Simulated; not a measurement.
Isoelectronic series with 20 electrons, all held in the configuration [Ar] 4s2, which need not be the ground one along the series. Method: scalar-relativistic Kohn-Sham, PBE, spin-polarised, spherical densities, finite nucleus; Fermi nuclear charge, rms radius of each element as measured or else 0.836 A^(1/3) + 0.57 fm; computed with a radial shooting solver on a logarithmic mesh with Libxc functionals. Total energies (hartree) and orbital eigenvalues (hartree):

ion,E (hartree),4s,3p,3s
Ca,-680.32405,-0.13841,-1.02928,-1.73059
Ni8+,-1493.17988,-4.42835,-9.76736,-11.29551
Kr16+,-2642.74771,-13.02561,-25.96369,-28.49142
Ru24+,-4139.72759,-25.87360,-49.53380,-53.36814
Te32+,-5999.24707,-43.09563,-80.59610,-86.24977
Nd40+,-8241.3440,-64.88901,-119.3349,-127.6143
Er48+,-10892.0550,-91.52566,-165.9872,-178.1130
Os56+,-13985.4908,-123.3713,-220.8425,-238.6251
U72+,-21694.1353,-204.8190,-356.6015,-394.8798

Estimate the row of Po64+.

Answer. E (hartree) -17566.4071; 4s -160.9155; 3p -284.2453; 3s -310.3391.

Timing: 10 timed runs behind this needed 0.13 to 0.15 s of wall time each (median 0.14 s), on one thread (processor not recorded).
